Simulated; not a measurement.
Results of a calculation; reference values are marked as such.
Rn1.5+, 84.5 electrons, occupied as [Hg] 6p(up 2.5, down 2) (fractional occupations, a model configuration).

Level of theory: scalar-relativistic Kohn-Sham, LDA (Slater exchange, Perdew-Wang correlation), spin-polarised, spherical densities, finite nucleus; Fermi nuclear charge, rms radius 5.6915 fm (a radial shooting solver on a logarithmic mesh with Libxc functionals).

Energy parts (hartree):
total: -23534.4132
kinetic: 26959.1799
electron-nucleus: -58992.0467
Hartree: 8905.2873
exchange-correlation: -406.8337

Orbitals (lengths in bohr, moments of r in powers of bohr; r(90%) holds 90 % of the orbital's charge):
| orbital | occ. | eigenvalue (hartree) | r(90%) |
|---|---|---|---|
| 1s up | 1 | -3619.496 | 0.0277 |
| 1s down | 1 | -3619.495 | 0.0277 |
| 2s up | 1 | -659.6675 | 0.0986 |
| 2s down | 1 | -659.6673 | 0.0986 |
| 2p up | 3 | -559.9492 | 0.0948 |
| 2p down | 3 | -559.9489 | 0.0948 |
| 3s up | 1 | -162.1854 | 0.240 |
| 3s down | 1 | -162.1851 | 0.240 |
| 3p up | 3 | -133.9754 | 0.248 |
| 3p down | 3 | -133.9751 | 0.248 |
| 3d up | 5 | -106.8301 | 0.233 |
| 3d down | 5 | -106.8298 | 0.233 |
| 4s up | 1 | -39.04153 | 0.511 |
| 4s down | 1 | -39.04106 | 0.511 |
| 4p up | 3 | -29.79823 | 0.552 |
| 4p down | 3 | -29.79773 | 0.552 |
| 4d up | 5 | -19.61848 | 0.592 |
| 4d down | 5 | -19.61792 | 0.592 |
| 4f up | 7 | -8.51503 | 0.639 |
| 4f down | 7 | -8.51444 | 0.639 |
| 5s up | 1 | -7.94603 | 1.09 |
| 5s down | 1 | -7.94478 | 1.09 |
| 5p up | 3 | -5.23502 | 1.25 |
| 5p down | 3 | -5.23360 | 1.25 |
| 5d up | 5 | -2.23882 | 1.59 |
| 5d down | 5 | -2.23609 | 1.59 |
| 6s up | 1 | -1.32234 | 2.61 |
| 6s down | 1 | -1.31271 | 2.61 |
| 6p up | 2.5 | -0.76197 | 3.33 |
| 6p down | 2 | -0.75156 | 3.34 |

The highest occupied level is 6p down at -20.451 eV. Summed over all electrons, <r^2> = 60.06 bohr^2, which gives a Langevin (diamagnetic) susceptibility term of -47.6 x 10^-6 cm^3/mol. The spin density at the nucleus is -2.686 e/bohr^3 (1s -0.259, 2s 0.072, 3s 0.056, 4s -0.012, 5s -0.045, 6s -2.498). The density falls to 0.001 e/bohr^3 at r = 4.13 bohr. Spin moment in Bohr magnetons: 0.5. The electron density at the nucleus is 4.076e+06 e/bohr^3 (large components only).

Run on one thread of a shared host, so times are rough (Arm Neoverse V2): 0.29 s of CPU time, 0.29 s wall, 15 iterations on 2326 mesh points.
